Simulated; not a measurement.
Born–Oppenheimer molecular dynamics of C3H9BFOP (16 atoms, charge 0, multiplicity 1). It goes on from the last frame of an earlier run, with new velocities.

Level of theory: RKS PBE-D4/STO-3G.

```json
{
 "ensemble": "NVT, Langevin thermostat",
 "time step": "0.5 fs",
 "steps asked": "266",
 "set temperature": "300 K",
 "friction": "0.02 /fs",
 "seed": "336966"
}
```

First frame:

```xyz
16
Properties=species:S:1:pos:R:3
C 0.120 -1.958 -0.606
C -0.207 -0.517 -0.091
C 1.157 0.288 -0.156
O 2.331 -0.538 0.291
B -1.172 0.488 -0.981
F -1.414 0.345 -2.249
P -1.647 2.125 -0.289
H -0.299 -2.644 0.150
H -0.356 -2.176 -1.598
H 1.264 -2.179 -0.693
H -0.462 -0.496 0.964
H 1.473 0.597 -1.177
H 1.034 1.209 0.414
H 2.019 -0.842 1.278
H -2.164 1.595 0.925
H -2.954 2.158 -0.808
```

Problem. What does the run give?

Solution. The run went to its last step.

* steps done: 266
* time covered: 133 fs
* mean temperature over the second half: 284 K
* spread of the potential energy over the second half: 4.7 meV per atom
* mean potential energy of the second half above the start: -6.9 meV per atom

A run of 0.13 ps of so small a system gives no equilibrium averages. Limits of this set-up: minimal basis.

Problem. What happens to the structure?

Solution. The same pairs are bonded in the first frame and the last. Pairs count as bonded within 1.25 times the sum of covalent radii (0.12 Å more for H–H). The details hang on the random start.

Problem. How do temperature and energy run in time?

Solution. 
```tsv
time (fs)	T (K)	potential energy less start (eV)
0	281	0.000
6.5	171	0.109
13	293	-0.171
19.5	302	-0.136
26	217	0.029
32.5	401	-0.175
39	280	0.007
45.5	227	0.053
52	384	-0.157
58.5	304	-0.098
65	252	-0.022
71.5	263	0.044
78	389	-0.200
84.5	287	-0.070
91	290	-0.141
97.5	342	-0.206
104	322	-0.238
110.5	246	-0.102
117	282	-0.107
123.5	277	-0.125
130	214	-0.073
```

Time of the run: 7.6 min on 1 thread of Intel(R) Xeon(R) 6975P-C (Granite Rapids) (shared host), peak memory 0.11 GiB.
